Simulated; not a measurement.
(1) Predict a relaxed structure of trans-PtH(phosphinine)2Cl (C₁₀H₁₁ClP₂Pt), charge 0, singlet, at PBE-D4/def2-SVP.

## Answers

(1) 
```xyz
25

Pt    0.016    0.007    0.010
H     1.278    0.605    0.758
P    -1.316    1.158    1.431
C    -3.046    1.171    1.400
C    -3.799    1.912    2.317
C    -3.238    2.703    3.337
C    -1.852    2.830    3.539
C    -0.884    2.190    2.753
H    -3.516    0.560    0.612
H    -4.898    1.872    2.234
H    -3.916    3.249    4.010
H    -1.503    3.472    4.364
H     0.187    2.332    2.963
Cl   -1.928   -0.913   -1.143
P     1.419   -1.111   -1.369
C     0.938   -2.147   -2.670
C     1.871   -2.802   -3.479
C     3.265   -2.688   -3.322
C     3.866   -1.898   -2.326
C     3.149   -1.142   -1.389
H    -0.149   -2.256   -2.819
H     1.489   -3.446   -4.289
H     3.918   -3.245   -4.011
H     4.967   -1.870   -2.278
H     3.681   -0.543   -0.633
```
Point group C2v (tolerance 0.1 Å). The metal has 4 neighbours: H 1.58 Å, P 2.26 Å, Cl 2.44 Å, P 2.26 Å. This is one stationary point.

In the def2 sets Pt takes a core potential; there is no spin–orbit coupling. The restricted singlet is unstable towards broken spin symmetry in Hartree–Fock (as tested in another run); at PBE-D4/def2-SVP this wasn't settled.

Timing: the PBE-D4/def2-SVP relaxation behind this (25 atoms in its input) took 1.9 min (wall time) on 6 threads of AMD EPYC. Launch command: `dft run in.yaml --threads 6 --pin off --events-out ev --progress --plain --max-ram 7833MiB`. The host was shared, and the program was a development build.
